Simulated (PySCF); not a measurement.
**AtN: energy against distance**

Set-up: PySCF, spin-free X2C with a Gaussian nucleus, basis sets At x2c-TZVPPall, N x2c-TZVPPall. Energies in eV from At + N in their ground configurations at the same level. State: ³Σ⁻ (triplet), unpaired electrons π ↑↑.

Curves on a restricted Hartree–Fock reference rise too fast on stretching and do not dissociate correctly.

| R (Å) | M06-2X | ROHF-CCSD |
| --- | --- | --- |
| 1.780 | -0.117 |  |
| 1.863 | -0.762 | -0.680 |
| 1.946 | -1.118 | -1.046 |
| 2.008 | -1.251 | -1.183 |
| 2.070 | -1.300 | -1.234 |
| 2.132 | -1.288 | -1.223 |
| 2.215 | -1.209 | -1.139 |
| 2.318 | -1.059 | -0.965 |
| 2.443 | -0.866 | -0.710 |
| 2.608 | -0.653 |  |

Problem. Put a parabola through the three lowest points of the M06-2X curve and estimate Re, k and ωe (reduced mass 13.13 u; 1 eV/Å² = 0.16022 mdyn/Å; ωe = 1302.8·√(k/μ) cm⁻¹).

Solution. Through R = 2.008, 2.07, 2.132 Å the second-order coefficient is 7.93 eV/Å², so Re ≈ 2.089 Å, k ≈ 2.54 mdyn/Å and ωe ≈ 573 cm⁻¹. A polynomial fit of higher order to the unrounded M06-2X energies gives Re = 2.086 Å, k = 2.31 mdyn/Å, ωe = 546 cm⁻¹; anharmonicity and rounding make the difference.

The higher-order fit for each curve: M06-2X: Re = 2.086 Å, ωe = 546 cm⁻¹, De = 1.30 eV; ROHF-CCSD: Re = 2.087 Å, ωe = 556 cm⁻¹, De = 1.24 eV.

Correlated steps freeze 35 core orbitals. ⟨S²⟩ of the unrestricted solution departs from its pure value on part of the curve, where spin states mix. These are scalar-relativistic numbers at best; spin–orbit coupling would shift them, the dissociation energy most. The state was picked by a PBE0 search and need not be the measured ground state.
